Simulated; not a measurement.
All-electron atom: Bk II in [Rn] 5f9 6d0.5 7s0.5 (fractional occupations, a model configuration). Calculated with a radial shooting solver on a logarithmic mesh with Libxc functionals: scalar-relativistic Kohn-Sham, PBE, spin-polarised, spherical densities, finite nucleus; open shells are filled with parallel spins first (spin-orbit coupling, left out, can overturn this in heavy ions); Fermi nuclear charge, rms radius 5.82 fm (estimated from 0.836 A^(1/3) + 0.57 fm).

Normalised radial functions P(r) = r R(r), r in bohr:

```
   r/bohr * 5f up (the largest magnitude, 0.971, reaches the edge; | marks zero)
 0.002163                             *
 0.002538                             *
 0.002979                             *
 0.003496                             *
 0.004102                             *
 0.004814                             *
 0.005649                             *
 0.006576                             *
 0.007717                             *
 0.009056                             *
  0.01063                             *
  0.01247                             *
  0.01464                             *
  0.01718                             *
  0.02016                             *
  0.02365                             *
  0.02776                             *
  0.03257                             *
  0.03792                             *
   0.0445                             |*
  0.05222                             |*
  0.06128                             | *
  0.07191                             |  *
  0.08439                             |   *
  0.09904                             |     *
   0.1162                             |       *
   0.1364                             |         *
     0.16                             |           *
   0.1863                             |            *
   0.2187                             |             *
   0.2566                             |            *
   0.3011                             |        *
   0.3534                             |   *
   0.4147                           * |
   0.4866                   *         |
   0.5711            *                |
   0.6701      *                      |
   0.7864   *                         |
   0.9229  *                          |
    1.074   *                         |
    1.261      *                      |
     1.48          *                  |
    1.736              *              |
    2.038                  *          |
    2.391                     *       |
    2.806                       *     |
    3.293                         *   |
    3.864                           * |
    4.535                            *|
    5.279                            *|
    6.195                             *
     7.27                             *
    8.531                             *
    10.01                             *
    11.75                             *
```

5f up: eigenvalue -10.658 eV, 1 radial node at r = 0.392 bohr, <r> = 1.23 bohr, 90 % of the charge inside 2.00 bohr.

Cost: the run behind this took 0.51 s (wall time) on one thread (processor not recorded).
